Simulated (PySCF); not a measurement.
**Finite-field polarisability of W⁺ (tungsten, charge +1)**

[Xe] 4f14 5d4 6s1, high-spin 6D determinant. Calculation: PySCF 2.14, in aug-cc-pwCVDZ-PP with ECP60MDF (6s6p5d3f, 70 functions); scalar relativity through the core potential. Frozen: 5s2 5p6. Energy changes in a uniform field (μhartree):

```tsv
axis	F (au)	HF	MP2	CCSD	CCSD(T)
x	0.0021	-95.667	-88.377	-88.771	-88.753
x	0.0042	-381.811	-353.224	-355.135	-355.061
z	0.0021	-99.108	-92.780	-93.211	-93.283
z	0.0042	-396.361	-371.099	-372.816	-373.103
```

By symmetry the remaining axis equals x.

**Question.** Derive α along x at CCSD(T) from the two fields.

**Answer.** With ΔE = −αF²/2 − γF⁴/24, α = −(16 ΔE(F) − ΔE(2F))/(6F²) = 40.25 bohr³.

**Question.** And the mean polarisability at each level?

**Answer.** The components xx, yy, zz at CCSD(T) are 40.25, 40.25, 42.31, the third axis being equal by symmetry to one of the two computed. Means: HF 43.93, MP2 40.75, CCSD 40.93, CCSD(T) 40.93 bohr³.

Spin-orbit coupling, absent here, splits the open shell strongly.

A double-zeta set is small for polarisabilities.
